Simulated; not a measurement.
## 1,2-elimination

Start structure (BNH2BrCl, closed shell), relaxed at PBE0-D4/def2-TZVP:

B1  (0.041, 0.528, -0.189)
Br2  (1.599, 1.531, 0.340)
N3  (-0.116, -0.775, 0.244)
H4  (0.558, -1.233, 0.833)
Cl5  (-1.168, 1.281, -1.218)
H6  (-0.914, -1.331, -0.010)
(Å)

The step: BNH₂BrCl ([NH2][B]([Cl])[Br]) → BNHCl ([NH][B][Cl]) + HBr; bonds formed: Br2–H4; bonds broken: B1–Br2, N3–H4. Basis: def2-TZVPP and def2-QZVPP; cores frozen in the correlated methods. Filled d shells of the heavier atoms are correlated. The def2 sets are not built for correlating such inner shells, so the correlated values are less sure here. Extrapolation: Hartree–Fock as exp(−7.88 √X), correlation as X^−2.97. Energies below are by CCSD(T) at an estimated basis limit (MP2 extrapolated from triple and quadruple zeta, plus CCSD(T) − MP2 in triple zeta).

What are the electronic barrier and the energy of the step, from the start structure to the end structure? (Judge from chemistry; the value comes from the calculation.)

By the calculation: Barrier 3.021 eV; step energy 2.427 eV (uphill); reverse barrier, their difference, 0.595 eV. Barrier and step energy count from the start structure, the reverse barrier from the end structure.

The saddle point: One imaginary mode of 959i cm⁻¹.
| pair | start (Å) | saddle (Å) | end (Å) |
| --- | --- | --- | --- |
| Br2–H4 | 2.99 | 1.72 | 1.44 |
| B1–Br2 | 1.93 | 2.98 | 3.91 |
| N3–H4 | 1.01 | 1.26 | 2.02 |

Zero-point energy (harmonic, PBE0-D4): ZPE is 0.914 eV at the start and 0.673 eV at the saddle, so the barrier goes from 3.021 to 2.781 eV.

First-order rate constant out of the start structure at 698 K by transition-state theory, with harmonic vibrational free energies alone and no tunnelling: ΔA‡ = 2.712 eV, so k = (kB T/h) exp(−ΔA‡/kB T) ≈ 10^-6 s⁻¹ (an order of magnitude at best: rotation, the number of equivalent paths and anharmonicity are left out).

T1 diagnostic: at most 0.013.

Labels in which every atom is bracketed show which atoms are joined, not bond orders.

For scale, one of the runs: CCSD(T)/def2-TZVPP, 180 basis functions, launched by `dft run in.yaml --threads 4 --pin off --events-out ev --progress --plain --max-ram 9574MiB`. The run took 43 s on 4 CPU threads of an Arm Neoverse V1 (shared host), with 1.8 GiB of host memory at its peak.
